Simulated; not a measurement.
Sm III, configuration [Kr] 4d10 4f6 5s2 5p5.5 5d0.5 (fractional occupations, a model configuration).

All-electron calculation, Dirac Kohn-Sham, BP86, spin-unpolarised, spherical densities, finite nucleus; open shells are shared between the two j in proportion to 2j + 1; Fermi nuclear charge, rms radius 5.0819 fm. Program: a radial shooting solver on a logarithmic mesh with Libxc functionals.

Energy parts (eV):
total: -283931.63
kinetic: 307823.93
electron-nucleus: -694763.57
Hartree: 109472.04
exchange-correlation: -6464.04

Orbitals (lengths in bohr, moments of r in powers of bohr; <r^-3> diverges for s and p1/2):
| orbital | occ. | eigenvalue (eV) | <r^-3> | small-component weight |
|---|---|---|---|---|
| 1s1/2 | 2 | -46648.28 | - | 5.31e-02 |
| 2s1/2 | 2 | -7631.513 | - | 1.17e-02 |
| 2p1/2 | 2 | -7235.119 | - | 1.17e-02 |
| 2p3/2 | 4 | -6632.017 | 8891 | 1.09e-02 |
| 3s1/2 | 2 | -1683.422 | - | 3.66e-03 |
| 3p1/2 | 2 | -1512.666 | - | 3.60e-03 |
| 3p3/2 | 4 | -1390.554 | 1856 | 3.38e-03 |
| 3d3/2 | 4 | -1094.134 | 309.6 | 3.26e-03 |
| 3d5/2 | 6 | -1067.615 | 277.4 | 3.19e-03 |
| 4s1/2 | 2 | -346.1904 | - | 1.15e-03 |
| 4p1/2 | 2 | -280.7120 | - | 1.08e-03 |
| 4p3/2 | 4 | -253.9159 | 408.2 | 9.99e-04 |
| 4d3/2 | 4 | -146.1357 | 57.20 | 8.39e-04 |
| 4d5/2 | 6 | -141.3516 | 50.60 | 8.18e-04 |
| 4f5/2 | 2.57143 | -17.4023 | 6.376 | 4.44e-04 |
| 4f7/2 | 3.42857 | -16.8521 | 6.146 | 4.35e-04 |
| 5s1/2 | 2 | -57.8461 | - | 2.42e-04 |
| 5p1/2 | 1.83333 | -40.1939 | - | 1.92e-04 |
| 5p3/2 | 3.66667 | -36.5731 | 54.48 | 1.72e-04 |
| 5d3/2 | 0.2 | -14.4903 | 3.677 | 7.83e-05 |
| 5d5/2 | 0.3 | -14.1897 | 3.218 | 7.55e-05 |

The highest occupied level is 5d5/2 at -14.190 eV. The density falls to 0.001 e/bohr^3 at r = 3.66 bohr. The electron density at the nucleus is 5.334e+05 e/bohr^3. Summed over all electrons, <r^2> = 42.29 bohr^2, which gives a Langevin (diamagnetic) susceptibility term of -33.5 x 10^-6 cm^3/mol.

The calculation behind this took 0.16 s on one thread (processor not recorded).
